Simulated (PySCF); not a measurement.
Geometry (Å), atoms numbered from 1 in this order:
```xyz
6

Ga    0.6376    1.1178   -0.0006
H     2.1886    0.9872    0.0441
H    -0.2434    2.4008   -0.0386
N    -0.2801   -0.4639   -0.0165
C    -0.8654   -1.5101   -0.0010
O    -1.4374   -2.5317    0.0125
```

Geometry: PBE0-D3(BJ)/def2-SVP; GIAO shifts from PySCF, gas phase, non-relativistic, averaged over equivalent atoms.

At PBE/pcSseg-1 (pcSseg-2 on Ga) (124 basis functions, 23 s wall time on 1 thread of an x86-64 server CPU, shared host):
| atoms | δ (ppm) |
| --- | --- |
| Ga1 | 446.1 |
| H2/H3 | 5.82 |
| N4 | 89.0 |
| C5 | 127.0 |
| O6 | 161.0 |

Shifts are taken against calculated references (same method and geometry level): $^{71}$Ga (1747.17 ppm) vs [Ga(H2O)6]3+; $^{1}$H (31.20 ppm), $^{13}$C (180.03 ppm) vs TMS; $^{15}$N (265.06 ppm) vs NH3; $^{17}$O (334.63 ppm) against H2O.

Problem. Predict the values at PBE0/pcSseg-1 (pcSseg-2 on Ga) on the same geometry.

Solution. 
```json
{"atoms": "Ga1", "δ at PBE0/pcSseg-1 (pcSseg-2 on Ga)": "443.9", "change": "-2.2"}
{"atoms": "H2/H3", "δ at PBE0/pcSseg-1 (pcSseg-2 on Ga)": "5.55", "change": "-0.27"}
{"atoms": "N4", "δ at PBE0/pcSseg-1 (pcSseg-2 on Ga)": "74.2", "change": "-14.8"}
{"atoms": "C5", "δ at PBE0/pcSseg-1 (pcSseg-2 on Ga)": "131.5", "change": "+4.5"}
{"atoms": "O6", "δ at PBE0/pcSseg-1 (pcSseg-2 on Ga)": "148.5", "change": "-12.5"}
```

δ = σ(ref) − σ, references computed at the same level: $^{71}$Ga (1817.03 ppm) vs [Ga(H2O)6]3+; $^{1}$H (31.27 ppm), $^{13}$C (184.41 ppm) vs TMS; NH3 for $^{15}$N (265.67 ppm); $^{17}$O (334.56 ppm) against H2O.

The largest change is at N4 (nitrogen bonded to C, Ga). Cost: 124 basis functions, 12 s wall time on 1 thread of an x86-64 server CPU, shared host.

Relativistic effects, spin–orbit coupling among them, are left out; they matter for Ga and for the light atoms bonded to it. Experimental scales use liquid or dissolved standards, which lie at an offset from isolated NH3 (liquid NH3: subtract about 20 ppm) and H2O (liquid H2O: subtract about 36 ppm).
